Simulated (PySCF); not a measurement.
B(F)(Me)2(NH3) (C2H9BFN), SMILES CB(C)F.N (of its parts, which are bonded in the computed structure), neutral, multiplicity 1. Atoms are numbered in the order given.

```xyz
14

B      0.0988    -0.1444     0.0000
F      1.4789     0.1535     0.0000
C     -0.4004    -0.8215     1.3736
H     -1.4981    -0.9344     1.4380
H      0.0231    -1.8370     1.4578
H     -0.0661    -0.2676     2.2709
C     -0.4004    -0.8215    -1.3736
H      0.0231    -1.8370    -1.4578
H     -1.4981    -0.9344    -1.4380
H     -0.0661    -0.2676    -2.2709
N     -0.5544     1.4269     0.0000
H     -1.5761     1.4226     0.0000
H     -0.2303     1.9324     0.8283
H     -0.2303     1.9324    -0.8283
```

Geometry: B3LYP-D3(BJ)/def2-SVP.

Computed with PBE/pcSseg-1 in PySCF.

GIAO shieldings, no solvent; atoms alike by connectivity are averaged. δ = σ(ref) − σ: ¹¹B against BF3 (σ = 83.9 ppm); ¹⁹F against CFCl3 (σ = 133.6 ppm); ¹³C against TMS (σ = 182.0 ppm); ¹H against TMS (σ = 31.49 ppm); ¹⁵N against NH3 (σ = 267.0 ppm), references at their B3LYP-D3(BJ)/def2-TZVP geometries, non-relativistic.

Computed chemical shifts:
```json
[
 {"nucleus": "¹¹B", "atoms": "B1", "count": "1", "δ (ppm)": "-6.6"},
 {"nucleus": "¹⁹F", "atoms": "F2", "count": "1", "δ (ppm)": "-213.5"},
 {"nucleus": "¹³C", "atoms": "C3, C7", "count": "2", "δ (ppm)": "8.2"},
 {"nucleus": "¹H", "atoms": "H12, H13, H14", "count": "3", "δ (ppm)": "2.33"},
 {"nucleus": "¹H", "atoms": "H4, H5, H6, H8, H9, H10", "count": "6", "δ (ppm)": "0.06"},
 {"nucleus": "¹⁵N", "atoms": "N11", "count": "1", "δ (ppm)": "72.6"}
]
```
